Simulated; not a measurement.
The numbers below are computed, except where a source is named.
Species: Ti3+. Configuration: [Ar] 3d1. Level of theory: scalar-relativistic Kohn-Sham, PBE, spin-polarised, spherical densities, point nucleus; open shells are filled with parallel spins first (a radial shooting solver on a logarithmic mesh with Libxc functionals).

Unscreened Slater integrals over Kohn-Sham orbitals (eV). They are taken over the spin-up orbitals. Empty in this configuration: 4s.

| integral | value |
|---|---|
| F0(3d,3d) | 19.802 |
| F2(3d,3d) | 9.3665 |
| F4(3d,3d) | 5.8698 |
| F0(3d,3p) | 21.322 |
| F2(3d,3p) | 10.242 |
| G1(3d,3p) | 12.763 |
| G3(3d,3p) | 7.7520 |
| F0(3d,3s) | 21.895 |
| G2(3d,3s) | 9.7425 |
| F0(3d,2p) | 27.283 |
| F2(3d,2p) | 4.8093 |
| G1(3d,2p) | 3.3609 |
| G3(3d,2p) | 1.9016 |
| F0(3d,4s) | 11.481 |
| G2(3d,4s) | 1.6385 |
| F0(3p,3p) | 23.260 |
| F2(3p,3p) | 11.726 |
| F0(3p,3s) | 23.940 |
| G1(3p,3s) | 15.946 |
| F0(3p,2p) | 31.557 |
| F2(3p,2p) | 6.1291 |
| G0(3p,2p) | 2.4161 |
| G2(3p,2p) | 2.5015 |
| F0(3p,4s) | 11.773 |
| G1(3p,4s) | 0.98237 |
| F0(3s,3s) | 24.691 |
| F0(3s,2p) | 32.792 |
| G1(3s,2p) | 2.6728 |
| F0(3s,4s) | 11.861 |
| G0(3s,4s) | 0.69984 |
| F0(2p,2p) | 85.823 |
| F2(2p,2p) | 40.231 |
| F0(2p,4s) | 12.987 |
| G1(2p,4s) | 0.38881 |
| F0(4s,4s) | 9.3576 |

Derived for the open shells (J is the average intra-shell exchange parameter used in DFT+U). 3d: Racah B = F2/49 - 5 F4/441 = 0.1246 eV, C = 35 F4/441 = 0.4659 eV, C/B = 3.74, F4/F2 = 0.627, J = (F2 + F4)/14 = 1.088 eV.

Time and hardware: the run behind this took 0.19 s on one thread (processor not recorded).
